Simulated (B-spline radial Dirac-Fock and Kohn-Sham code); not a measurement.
What relativity does to the binding energies of Es⁶²⁺

System: Es⁶²⁺, [Kr] 4d1.

Both columns are ΔSCF binding energies of the configuration average from a radial B-spline solver: non-relativistic Hartree-Fock with a point nucleus, and Dirac-Fock with a finite nucleus and the Coulomb interaction alone, averaged over the two j levels with weights 2j+1.

| shell | Hartree-Fock (eV) | Dirac-Fock (eV) | shift (eV) | shift (%) |
| --- | --- | --- | --- | --- |
| 1s | 121346.2 | 143126.4 | +21780.17 | +17.95 |
| 2s | 24535.1 | 30686.6 | +6151.45 | +25.07 |
| 2p | 23890.0 | 26062.9 | +2172.93 | +9.10 |
| 3s | 8924.2 | 10618.0 | +1693.80 | +18.98 |
| 3p | 8617.9 | 9303.9 | +686.03 | +7.96 |
| 3d | 8061.2 | 8078.9 | +17.73 | +0.22 |
| 4s | 4425.3 | 5034.4 | +609.09 | +13.76 |
| 4p | 4271.3 | 4533.5 | +262.25 | +6.14 |
| 4d | 4036.2 | 4070.2 | +34.06 | +0.84 |

Relativity binds 1s, 2s, 2p, 3s, 3p, 3d, 4s, 4p, 4d more strongly, among those listed most of all 2s in relative terms.

Values without a named source are computed, but for edge energies of neutral atoms, which are taken from tables.
